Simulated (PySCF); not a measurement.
GeEt2H2, C₄H₁₂Ge.
Cartesian coordinates in Å at the PBE0-D3(BJ)/def2-SVP level; atoms count from 1:
```xyz
17
C4H12Ge angstrom
Ge    -0.4165   -0.0087   -0.2888
C     -0.4505   -0.0393    1.6732
C     -1.8460    0.1021    2.2680
H      0.2104    0.7688    2.0295
H      0.0176   -0.9841    1.9966
H     -1.8254    0.0825    3.3697
H     -2.3213    1.0485    1.9653
H     -2.5108   -0.7124    1.9397
C      1.4227   -0.0435   -0.9724
C      1.5191   -0.0364   -2.4926
H      1.9143   -0.9375   -0.5533
H      1.9502    0.8252   -0.5436
H      2.5659   -0.0448   -2.8366
H      1.0235   -0.9154   -2.9349
H      1.0411    0.8568   -2.9257
H     -1.1310    1.2679   -0.7954
H     -1.1918   -1.2304   -0.8385
```

A calculation gives these core lines: C 1s: 290.06 (area 2), 290.55 (area 2) eV.

Theory: delta-SCF UKS SCAN, pcX-2 on the ionised atom, pcseg-1 elsewhere, spin-free X2C in PySCF 2.14.0. One conformer (not necessarily the lowest) at the PBE0-D3(BJ)/def2-SVP geometry, without solvent, vibrations or thermal averaging.

(1) Which carbon gives which C 1s line?

## Answers

(1) 290.06 eV: C2/C9 (carbon bonded to C, Ge and 2 H); 290.55 eV: C3/C10 (carbon bonded to C and 3 H). The listed C 1s values span 0.49 eV, from C2/C9 (bonded to C, 2 H and Ge) to C3/C10 (bonded to C and 3 H).

Bonded neighbours of each site: C2/C9: C, 2 H and Ge; C3/C10: C and 3 H.

Q: Which photon energy gives electrons from C 1s of C2/C9 a kinetic energy of 50 eV, and what is their de Broglie wavelength?

A: hν = 290.06 + 50 = 340.06 eV, recoil neglected; λ = 12.264 Å/√(E/eV) = 1.73 Å.

The first atom of each set that the bonding makes equivalent was ionised and stands for the set. No level of germanium is listed.

The PySCF run behind this (17 atoms in its input) took 22 s (wall time) on one thread of Arm Neoverse V2, with a peak memory of 0.57 GiB. The host was shared with other jobs.
